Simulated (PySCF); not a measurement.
Acid–base and redox partners of c1ccncc1. All species are isolated molecules in the gas phase. One relaxed conformer stands for each flexible species; it need not be the lowest. Strings in code marks are SMILES.

The S1–T1 gap (TDA) from two functionals at the same geometries (PBE0-D4/def2-TZVP), both in PySCF: PBE-D3(BJ)/def2-TZVP and PBE0-D4/def2-TZVP. Excitations are Tamm–Dancoff values on a coarser integration grid. The basis has no diffuse functions, so Rydberg states are missing or too high.

```
species                                                          PBE0-D4/def2-TZVP (eV)
---------------------------------------------------------------  ----------------------
proton added at C1 (`N1C=CC[CH+]C=1` (not the most basic site))                    0.79
proton added at C2 (`C1=CN=CC[CH+]1` (not the most basic site))                    0.16
proton added at C3 (`C1=CC[N+]C=C1` (not the most basic site))                     0.62
proton added at N4 (`c1cc[nH+]cc1`)                                                1.74
```

Question: What does PBE-D3(BJ)/def2-TZVP give for each?

Answer: 
- proton added at C1 (`N1C=CC[CH+]C=1` (not the most basic site)): 0.64
- proton added at C2 (`C1=CN=CC[CH+]1` (not the most basic site)): 0.13
- proton added at C3 (`C1=CC[N+]C=C1` (not the most basic site)): 0.48
- proton added at N4 (`c1cc[nH+]cc1`): 1.58
Over these rows, drawn at random from the members with no instability flagged (it was tested for open shells, ions and some series alone), PBE minus PBE0-D4: mean -0.12 eV, from -0.15 eV to -0.03 eV.
